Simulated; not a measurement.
Reaction (redistribution): `C[CH](Cl)[ZnH]` + `BB[SiH2]O` → `O[SiH2][BH][ZnH]` + `BC(C)Cl`

Program: an electronic-structure code. Geometries: PBE0-D4/def2-TZVP. ΔE: electronic, gas phase. CCSD(T)/CBS adds triple-zeta CCSD(T) − MP2 to the extrapolated MP2 energy (def2 sets, frozen cores). Functionals use def2-TZVPP. B3LYP here is the variant with VWN-RPA as its local correlation; programs differ in this. Scalar relativity is left out up to krypton. One conformer a species, not always the lowest. Close contacts that the SMILES don't draw, and that count in the energies: H···B 1.34 Å in `BB[SiH2]O`; Cl···B 2.13 Å in `BC(C)Cl`.

(1) Is it downhill or uphill in electronic energy at CCSD(T)/CBS, and by how much? (Best estimate.)

(2) What do these levels give: B3LYP-D4, CCSD/def2-TZVPP, HF/def2-QZVPP, SCS-MP2/def2-QZVPP, HF/CBS(def2), MP2/CBS(def2)? (Best estimate.)

Largest T1 diagnostic among the species: 0.014.

Answers

(1) The program gave: Nearly level: ΔE = -1.3 kJ/mol.

(2) The calculation gave: B3LYP-D4 -15.4, CCSD/def2-TZVPP -19.9, HF/def2-QZVPP -73.5, SCS-MP2/def2-QZVPP -7.7, HF/CBS(def2) -73.2, MP2/CBS(def2) 12.3 kJ/mol.

From PBE to PBE0 (25 % exact exchange), in def2-TZVPP and without D4, ΔE moves by −10.7 kJ/mol. In def2-TZVPP, CCSD(T) changes the Hartree–Fock value by +65.5 kJ/mol (the triples alone add +10.3 kJ/mol) and MP2 changes it by +79.1 kJ/mol.

Wall times of runs on species here (9 to 10 atoms): PBE0-D4/def2-TZVPP single point (4 runs), 2.4 to 6 s each on 2 to 4 threads; PBE0-D4/def2-TZVP vibrational analysis (2 runs), 1.9 to 4.3 min each on 2 threads. They ran on various Arm Neoverse processors. The hosts were shared with other jobs. The program was a development build.
